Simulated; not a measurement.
input.yaml

```yaml
crystal:
  periodic: [false, false, false]
  atoms:
    - { symbol: F, position_ang: [0.494751, -0.116899, -1.498274] }
    - { symbol: C, position_ang: [0.002349, -0.479189, -0.270741] }
    - { symbol: Se, position_ang: [-0.881276, 0.992854, 0.691023] }
    - { symbol: H, position_ang: [0.825265, -0.876863, 0.358018] }
    - { symbol: H, position_ang: [-0.788892, -1.25072, -0.387066] }
    - { symbol: H, position_ang: [0.389803, 1.666816, 1.060838] }
basis:
  gaussian: { orbitals: def2-SVP }
hamiltonian:
  xc: pbe
neb:
  order_check: false
  images: 7
  f_tol: 0.05
  max_iterations: 60
  initial_path: idpp
  final_atoms:
    - { symbol: F, position_ang: [0.6485007, -0.12698473, -1.43890345] }
    - { symbol: C, position_ang: [0.1409422, -0.48698447, -0.21682682] }
    - { symbol: Se, position_ang: [0.28860403, 0.92608505, 1.14479343] }
    - { symbol: H, position_ang: [0.71641144, -1.34170798, 0.19934435] }
    - { symbol: H, position_ang: [-0.92630283, -0.76989953, -0.32372929] }
    - { symbol: H, position_ang: [-0.82615554, 1.73549066, 0.58911977] }
```

Run as:

```bash
$ dft run input.yaml --threads 1 --pin off --max-ram 2048MiB --backend cpu --events-out ev --progress --plain --runs-dir out
```

Hardware: 1 thread of Intel(R) Xeon(R) Platinum 8488C (Sapphire Rapids) (shared host).

Roughly how long does this run take, and how much memory?

37 s, with a peak of 0.17 GiB, for 4 band iterations.
